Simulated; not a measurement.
Program: an electronic-structure code. Geometries: PBE0-D4/def2-TZVP. ΔE: electronic, gas phase. CBS: MP2 limit from def2 TZ/QZ plus the TZ coupled-cluster correction, frozen cores. DFT in def2-TZVPP. B3LYP here is the variant with VWN-RPA as its local correlation; programs differ in this. Elements past krypton have def2 core potentials. For Sn outer-core shells are correlated without core-valence functions, which leaves a few kJ/mol of doubt a bond. One conformer a species, not always the lowest.

Reaction (substitution at a C–C bond): `C[CH](C)[SnH3]` + `N=C[SiH3]` → `C/N=C\[SiH3]` + `C[CH2][SnH3]`

```tsv
level	ΔE (kJ/mol)	difference from CCSD(T)/CBS
PBE-D4	7.9	-11.1
revPBE-D4	9.0	-10.0
BLYP-D4	9.2	-9.8
B97M-V	11.4	-7.6
B3LYP-D4	11.0	-8.0
r2SCAN0-D4	11.8	-7.2
PBE	6.6	-12.4
PBE0	9.6	-9.4
B3LYP	8.9	-10.1
CAM-B3LYP	10.6	-8.4
RPA@PBE/def2-TZVPP	19.8	0.8
MP2/def2-SVP	18.8	-0.2
CCSD(T)/def2-SVP	17.4	-1.6
MP2/def2-TZVPP	19.6	0.6
SCS-MP2/def2-TZVPP	18.5	-0.5
SCS-MP2/def2-QZVPP	19.2	0.2
CCSD(T)/CBS	19.0	0
```

Largest T1 diagnostic among the species: 0.012.

Leaving LDA and LC-ωPBE aside and taking each functional with its dispersion term where it has one, the values, not all of them listed here, spread over 7.6 kJ/mol, from PBE-D4 to ωB97M-V. From BLYP to BHLYP (50 % exact exchange), in def2-TZVPP and without D4, ΔE moves by +5.0 kJ/mol.

CCSD(T)/CBS has its own doubt, a few kJ/mol and more with outer-core shells, so smaller differences from it don't rank the levels.

Wall-clock times of runs on species here (8 to 14 atoms): revPBE-D4/def2-TZVPP single point (4 runs), 1.2 to 2.8 s each; PBE0-D4/def2-TZVPP single point (4 runs), 1.6 to 3.8 s each; wB97M-V/def2-TZVPP single point (4 runs), 7 to 17 s each; CCSD(T)/def2-TZVPP single point (4 runs), 20 s to 8.3 min each. They ran on 2 to 4 threads of Arm Neoverse V1 or Arm Neoverse V2. The hosts were shared, and the program was a development build.
